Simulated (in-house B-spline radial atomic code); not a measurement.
A run on Co⁻ that did not converge. Method: scalar-relativistic (X2C) PBE0, spin-polarised, spherical fractional occupations, Fermi nucleus of rms radius 3.7875 fm; computed with an all-electron radial atomic-structure program (B-spline basis).

Command:
```bash
python run_scf.py task.json out
```
Settings (nuclear radius in fm, mass in u):
```
Z                27
configuration    [Ar] 3d8 4s2
hamiltonian      x2c
method           pbe0
spin_polarised   True
nucleus          fermi
rms_radius       3.7875
atomic_mass      58.93319
speed_of_light   137.035999084
```

First and last ten iterations of the last attempt (damped for 15 steps, keeping 80 % of the old Fock matrix, then DIIS):
```
 iter        energy (Eh)    residual
    1       -1391.176996    3.33e-01
    2       -1389.040809    3.29e-01
    3       -1391.634091    1.79e-01
    4       -1392.651379    8.02e-02
    5       -1389.639985    1.28e-01
    6       -1392.290982    1.09e-01
    7       -1392.792180    4.14e-02
    8       -1392.918020    1.44e-02
    9       -1390.472736    1.38e-01
   10       -1392.431270    9.18e-02
  111       -1392.910282    1.86e-02
  112       -1392.906135    2.04e-02
  113       -1390.613201    1.24e-01
  114       -1390.646055    1.22e-01
  115       -1366.575610    3.64e-01
  116       -1366.549176    3.65e-01
  117       -1366.509982    3.65e-01
  118       -1366.492394    3.65e-01
  119       -1366.479305    3.65e-01
  120       -1366.457351    3.65e-01
 not converged after 120 iterations
```

The smallest residual met was 1.3e-02; the threshold is about 3e-07. No energy from this run should be used.Radii and densities under X2C are those of the two-component orbitals, without the picture-change correction, which makes inner s shells of heavy atoms about 5 % too small.

The calculation behind this lasted 4.5 s of wall time on one thread (processor not recorded).
